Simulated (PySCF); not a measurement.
The complex [Cu(NCH)3]2+ (charge +2) contains Cu(II), shell d9. The structure is a model geometry with rigid ligands and bond lengths from ionic radii, not a minimum; coordination trigonal planar, point group D3h, metal–donor distances 1.97 Å.

Method (PySCF 2.14, density fitting): CASSCF(9,5) with orbitals averaged over all microstates of the shell, strongly contracted NEVPT2 on the averaged canonical orbitals; basis x2c-TZVPall on the metal, x2c-SVPall elsewhere; spin-free X2C; gas phase; spin-orbit coupling by state interaction with the mean-field operator over all roots.

CASSCF energies above the lowest CASSCF root:

```
state  CASSCF / cm⁻¹
  2E'              0
 2A1'           4027
 2E''           4547
```

Problem. How does dynamic correlation (SC-NEVPT2) move these states?

Solution. 
| state | NEVPT2 / cm⁻¹ | shift / cm⁻¹ |
| --- | --- | --- |
| 2E' | 0 | 0 |
| 2A1' | 5063 | +1036 |
| 2E'' | 5828 | +1281 |

The geometry is a model, and the complex may not exist in this form. The ground state is orbitally degenerate in this regular structure, which would distort (Jahn–Teller). NEVPT2 lifts 2E'' from 4547 to 5828 cm⁻¹; on the d shell alone such lifts tend to overshoot.

Timing: the PySCF run behind this (10 atoms in its input) took 5.5 s (wall time) on one thread of Intel Xeon 6975P-C, with a peak memory of 0.34 GiB. The host was shared with other jobs.
